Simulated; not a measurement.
Reactions of Ge$_{6}$H$_{14}$ (`[GeH3][GeH2][GeH2][GeH2][GeH2][GeH3]`).

Gas-phase electronic energies from the program, PBE0-D4/def2-TZVP geometries. CCSD(T)/CBS adds triple-zeta CCSD(T) − MP2 to the extrapolated MP2 energy (def2 sets, frozen cores). This one scheme is used for every species. Functionals use def2-TZVPP. B3LYP here is the variant with VWN-RPA as its local correlation; programs differ in this. Elements past krypton have def2 core potentials. For Ge, I outer-core shells are correlated without core-valence functions, which leaves a few kJ/mol of doubt a bond. Scalar relativity is left out up to krypton. Each species was taken in one conformer, which may not be the lowest.

| reaction | B3LYP-D4 (kcal/mol) | CCSD(T)/CBS(def2) (kcal/mol) |
| --- | --- | --- |
| `[GeH3][GeH2][GeH2][GeH2][GeH2][GeH3]` + `O[SiH2]F` → `F[SiH2][O][GeH3]` + `[GeH3][GeH2][GeH2][GeH2][GeH3]` | 0.9 | 1.4 |
| `[GeH3][GeH2][GeH2][GeH2][GeH2][GeH3]` + H₂ → `[GeH3][GeH3]` + `[GeH3][GeH2][GeH2][GeH3]` | 7.4 | 8.0 |
| `[GeH3][GeH2][GeH2][GeH2][GeH2][GeH3]` + `CF` → `F[CH2][GeH2][GeH3]` + `[GeH3][GeH2][GeH2][GeH3]` | 19.4 | 19.6 |
| `[GeH3][GeH2][GeH2][GeH2][GeH2][GeH3]` + `[SiH3][GeH3]` → `[GeH3][SiH2][GeH2][GeH3]` + `[GeH3][GeH2][GeH2][GeH3]` | 5.3 | 5.0 |
| `[GeH3][GeH2][GeH2][GeH2][GeH2][GeH3]` + `[CH3][AlH][SH]` → `[CH3][AlH][S][GeH3]` + `[GeH3][GeH2][GeH2][GeH2][GeH3]` | -1.3 | -1.7 |
| `[GeH3][GeH2][GeH2][GeH2][GeH2][GeH3]` + H₂ → `[GeH3][GeH2][GeH2][GeH2][GeH3]` + GeH₄ | 5.1 | 5.6 |
| `[GeH3][GeH2][GeH2][GeH2][GeH2][GeH3]` + `O[SiH3]` → `[SiH3][O][GeH3]` + `[GeH3][GeH2][GeH2][GeH2][GeH3]` | 1.3 | 1.8 |
| `[GeH3][GeH2][GeH2][GeH2][GeH2][GeH3]` + HI → `[GeH3][I]` + `[GeH3][GeH2][GeH2][GeH2][GeH3]` | -9.5 | -9.6 |
| `[GeH3][GeH2][GeH2][GeH2][GeH2][GeH3]` + `[AlH2][SiH3]` → `[SiH3][AlH][GeH3]` + `[GeH3][GeH2][GeH2][GeH2][GeH3]` | 2.3 | 2.0 |
| `[GeH3][GeH2][GeH2][GeH2][GeH2][GeH3]` + `O[SiH](Cl)Cl` → `Cl[SiH](Cl)[O][GeH3]` + `[GeH3][GeH2][GeH2][GeH2][GeH3]` | -0.4 | 0.0 |

Largest T1 diagnostic: 0.013, for `[SiH3][AlH][GeH3]`.

Wall times of runs on species here (2 to 20 atoms): PBE0-D4/def2-TZVPP single point (22 runs), 0.05 to 13 s each on 2 to 11 threads, plus one NVIDIA H100 GPU for 4 of the runs; PBE0-D4/def2-TZVP vibrational analysis (18 runs), 0.15 s to 7.1 min each on 2 to 4 threads, plus one NVIDIA H100 GPU for 2 of the runs. They ran on various AMD EPYC, Arm Neoverse and Intel Xeon processors (where recorded). Some hosts and some GPUs were shared, and the program was a development build.
